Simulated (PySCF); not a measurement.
Species: C10H12.
Numbering: `[CH2:1]=[C:2]([CH2:3][CH3:4])[c:5]1[cH:6][cH:7][cH:8][cH:9][cH:10]1` (hydrogens: H11, H12 on C1; H13, H14 on C3; H15, H16, H17 on C4; H18 on C6; H19 on C7; H20 on C8; H21 on C9; H22 on C10)

Computed by this run: PBE0-D3(BJ)/def2-SVP geometry optimisation, gas phase (PySCF); density fitting, grid level 1; the optimiser is geomeTRIC in internal coordinates, started from a GFN2-xTB structure.

Step 0: E = -10545.6680 eV
```
atom  x, y, z in Å  |  force x, y, z in eV/Å
C1     -1.1073    2.2320    0.1971   -0.021   0.287   0.034
C2     -0.9888    0.9162    0.0645   -0.264  -0.506  -0.155
C3     -2.1457   -0.0148    0.3055    0.453  -0.068   0.437
C4     -1.8387   -0.9939    1.4379   -0.236   0.301  -0.446
C5      0.3015    0.3024   -0.3003   -0.113   0.190   0.085
C6      1.4774    0.7293    0.3132    0.019  -0.012  -0.013
C7      2.6942    0.1629   -0.0172    0.096   0.016  -0.022
C8      2.7602   -0.8398   -0.9699    0.074  -0.019  -0.006
C9      1.5993   -1.2707   -1.5890    0.018  -0.062  -0.052
C10     0.3813   -0.7079   -1.2554   -0.031  -0.029   0.015
H11    -2.0426    2.6926    0.4678   -0.560   0.192   0.192
H12    -0.2826    2.8999    0.0140    0.507   0.335  -0.121
H13    -3.0327    0.5697    0.5565   -0.281   0.171  -0.048
H14    -2.3642   -0.5777   -0.6051   -0.145  -0.152  -0.323
H15    -0.9698   -1.6012    1.1937    0.331  -0.275  -0.022
H16    -1.6303   -0.4513    2.3575    0.102   0.168   0.396
H17    -2.6860   -1.6537    1.6101   -0.310  -0.313   0.121
H18     1.4288    1.5014    1.0673   -0.044   0.301   0.325
H19     3.5954    0.5029    0.4723    0.380   0.141   0.217
H20     3.7106   -1.2840   -1.2271    0.404  -0.194  -0.107
H21     1.6426   -2.0503   -2.3360    0.017  -0.318  -0.323
H22    -0.5132   -1.0446   -1.7585   -0.397  -0.155  -0.184
```

**Question.** Estimate the geometry and energy of step 1. (The exact step hangs on the optimiser's Hessian estimate; all steps are aligned on step 0, rigid shifts and turns removed.)

**Answer.** E = -10545.7397 eV, largest force 0.129 eV/Å
```
atom  x, y, z in Å  |  force x, y, z in eV/Å
C1     -1.1071    2.2426    0.2243   -0.018   0.063   0.000
C2     -0.9857    0.9160    0.0741    0.025   0.016   0.013
C3     -2.1464   -0.0154    0.3066   -0.111   0.002  -0.065
C4     -1.9022   -1.0009    1.4423    0.070  -0.037   0.062
C5      0.3172    0.3087   -0.2957    0.001  -0.043  -0.009
C6      1.5094    0.7495    0.2958   -0.013   0.072   0.055
C7      2.7345    0.1874   -0.0509    0.060   0.029   0.032
C8      2.7950   -0.8321   -0.9981    0.055  -0.029  -0.024
C9      1.6183   -1.2866   -1.5906    0.009  -0.054  -0.047
C10     0.3935   -0.7288   -1.2369   -0.070  -0.012  -0.029
H11    -2.0600    2.6939    0.5179    0.028  -0.018  -0.001
H12    -0.2687    2.9194    0.0360   -0.018  -0.017   0.009
H13    -3.0475    0.5855    0.5135    0.039  -0.024  -0.025
H14    -2.3623   -0.5772   -0.6215    0.011   0.037   0.038
H15    -1.0278   -1.6379    1.2340   -0.029   0.010   0.018
H16    -1.7049   -0.4673    2.3860   -0.014  -0.023  -0.021
H17    -2.7707   -1.6594    1.5985    0.005   0.020  -0.020
H18     1.4637    1.5331    1.0571    0.004  -0.023  -0.022
H19     3.6494    0.5426    0.4317   -0.025  -0.008  -0.016
H20     3.7563   -1.2767   -1.2697   -0.027   0.012   0.006
H21     1.6547   -2.0842   -2.3381   -0.005   0.018   0.025
H22    -0.5190   -1.0929   -1.7170    0.024   0.008   0.022
```

The energy changes by -0.0717 eV. The first-order estimate −F·Δx gives -0.1423 eV and the mean of the old and new forces, exact on a quadratic surface, -0.0707 eV. The step makes an angle of 73° with the force vector and moves no atom by more than 0.086 Å.

What follows is the cost of the whole optimisation. The run took about 7 min of CPU time (one thread, shared machine).
